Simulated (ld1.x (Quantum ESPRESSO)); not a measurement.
## Plane-wave convergence, TM potential for actinium (Ac)

ld1.x (Quantum ESPRESSO) 7.5 input, shortened:

```
&input
   title='Ac', zed=89., rel=2, dft='PBESOL', iswitch=3,
   config='[Rn] 5f-2 6d1 7s2 7p0', rel_dist='average'
 /
 &inputp
   pseudotype=2, tm=.true., lloc=-2, rcloc=2.25,
   nlcc=.false.
 /
4
7S  1  0   2.00   0.00  2.80  2.80  0.0
6P  2  1   6.00   0.00  3.35  3.35  0.0
6D  3  2   1.00   0.00  2.75  2.75  0.0
5F  4  3  -2.00   0.50  3.10  3.10  0.0
 &test
   configts(1)='6p6 6d1 7s2 7p0'
 /
```

Open shells are filled in proportion to 2j + 1 (rel_dist='average').

The pseudo-atom Hamiltonian at the reference potential is diagonalised in spherical Bessel functions j_l(qr) that vanish at 20 bohr, with q² up to the cutoff. All-electron valence levels (Ry): 7s -0.2922, 6p1/2 -1.8462, 7p1/2 -0.1146, 6p3/2 -1.3511, 7p3/2 -0.0768, 6d3/2 -0.1836, 6d5/2 -0.1557.

Task: How do the lowest levels (Ry) of each channel move with the cutoff, and are there ghosts?

Result:

| cutoff (Ry) | s #1 | s #2 | s #3 | p1/2 #1 | p1/2 #2 | p1/2 #3 | p3/2 #1 | p3/2 #2 | p3/2 #3 | d3/2 #1 | d3/2 #2 | d5/2 #1 | d5/2 #2 | f5/2 #1 | f5/2 #2 | f7/2 #1 | f7/2 #2 | Σ f·Δε (mRy) |
| --- | --- | --- | --- | --- | --- | --- | --- | --- | --- | --- | --- | --- | --- | --- | --- | --- | --- | --- |
| 8 | -1.4445 | -0.2874 | 0.0023 | -1.8347 | -0.1099 | 0.0426 | -1.3504 | -0.0795 | 0.0516 | -0.1827 | 0.0466 | -0.1552 | 0.0488 | 0.0899 | 0.1905 | 0.0899 | 0.1907 | 36.1 |
| 10 | -1.5026 | -0.2909 | 0.0020 | -1.8446 | -0.1111 | 0.0423 | -1.3507 | -0.0800 | 0.0514 | -0.1832 | 0.0465 | -0.1553 | 0.0488 | 0.0899 | 0.1903 | 0.0899 | 0.1905 | 7.8 |
| 12 | -1.5116 | -0.2911 | 0.0020 | -1.8460 | -0.1113 | 0.0422 | -1.3508 | -0.0801 | 0.0513 | -0.1832 | 0.0465 | -0.1554 | 0.0488 | 0.0899 | 0.1903 | 0.0899 | 0.1904 | 4.2 |
| 15 | -1.5118 | -0.2912 | 0.0019 | -1.8460 | -0.1114 | 0.0422 | -1.3511 | -0.0801 | 0.0513 | -0.1834 | 0.0465 | -0.1556 | 0.0488 | 0.0899 | 0.1903 | 0.0899 | 0.1904 | 2.7 |
| 18 | -1.5127 | -0.2914 | 0.0019 | -1.8461 | -0.1114 | 0.0422 | -1.3511 | -0.0801 | 0.0513 | -0.1835 | 0.0465 | -0.1557 | 0.0488 | 0.0899 | 0.1903 | 0.0899 | 0.1904 | 1.9 |
| 21 | -1.5128 | -0.2915 | 0.0019 | -1.8462 | -0.1114 | 0.0422 | -1.3511 | -0.0801 | 0.0513 | -0.1836 | 0.0465 | -0.1557 | 0.0488 | 0.0899 | 0.1903 | 0.0899 | 0.1904 | 1.6 |
| 25 | -1.5129 | -0.2917 | 0.0019 | -1.8462 | -0.1114 | 0.0422 | -1.3511 | -0.0801 | 0.0513 | -0.1836 | 0.0465 | -0.1557 | 0.0488 | 0.0899 | 0.1902 | 0.0899 | 0.1904 | 1.2 |
| 30 | -1.5133 | -0.2919 | 0.0018 | -1.8462 | -0.1114 | 0.0422 | -1.3511 | -0.0801 | 0.0513 | -0.1836 | 0.0465 | -0.1557 | 0.0488 | 0.0898 | 0.1900 | 0.0899 | 0.1903 | 0.5 |
| 35 | -1.5134 | -0.2920 | 0.0018 | -1.8462 | -0.1114 | 0.0422 | -1.3511 | -0.0801 | 0.0513 | -0.1836 | 0.0465 | -0.1557 | 0.0488 | 0.0898 | 0.1897 | 0.0899 | 0.1902 | 0.5 |
| 40 | -1.5136 | -0.2921 | 0.0018 | -1.8462 | -0.1114 | 0.0422 | -1.3511 | -0.0801 | 0.0513 | -0.1836 | 0.0465 | -0.1557 | 0.0488 | 0.0898 | 0.1894 | 0.0899 | 0.1901 | 0.3 |
| 400 | -1.5140 | -0.2922 | 0.0018 | -1.8462 | -0.1114 | 0.0422 | -1.3511 | -0.0801 | 0.0513 | -0.1836 | 0.0465 | -0.1557 | 0.0488 | -0.2220 | 0.0917 | -0.1401 | 0.0921 | 0.0 |

Result: ghost states, extra bound levels that the all-electron valence spectrum of the same l lacks: s at -20.6 eV, f5/2 at -3.0 eV, f7/2 at -1.91 eV (a true bound ghost makes a file unfit for plane-wave use); 10 mRy is reached at 10 Ry and 1 mRy at 30 Ry.

Run time: the run behind this took 5.2 s on one thread (processor not recorded).
